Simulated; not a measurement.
Relaxations of different proposals for one formula. [GeH2]+. Multiplicity 2 throughout.

Atoms are numbered as in this force-field geometry, which each start damages in one way (it is not the relaxed structure, which has shorter bonds and a much wider H-Ge-H angle):

```xyz
3

Ge     0.0000     0.0000     0.7808
H     -0.0211    -1.1061    -0.3904
H      0.0211     1.1061    -0.3904
```
Charge +1, spin multiplicity 2.

Level of theory: frozen-core CCSD(T)/def2-TZVP, unrestricted as run.

```tsv
	start	first stationary point	final structure	point group	ΔE (kcal/mol)
A	every atom displaced at random, sigma 0.40 A	minimum	same bonds	C2v	0.0
B	every atom displaced at random, sigma 0.20 A	minimum	same bonds	C2v	0.0
C	bond Ge1-H2 stretched by 0.5 A	minimum	same bonds	C2v	0.0
D	every atom displaced at random, sigma 0.30 A	minimum	same bonds	C2v	0.0
E	all coordinates scaled by 1.25	minimum	same bonds	C2v	0.0
F	every atom displaced at random, sigma 0.10 A	minimum	same bonds	C2v	0.0
G	bond Ge1-H3 stretched by 0.5 A	minimum	same bonds	C2v	0.0
H	all coordinates scaled by 0.88	minimum	same bonds	C2v	0.0
```

ΔE is the electronic energy of the final structure above the lowest one found. Bonds are judged by distance (1.2 times the sum of covalent radii, 1.32 for bridging hydrogen, 1.5 where pieces are held stiffly; atoms across a flat four-ring of two O, N, S or halogen bridges, and doubly bridged s-block atoms, are not joined). A few starts can't show that the lowest structure is among them.
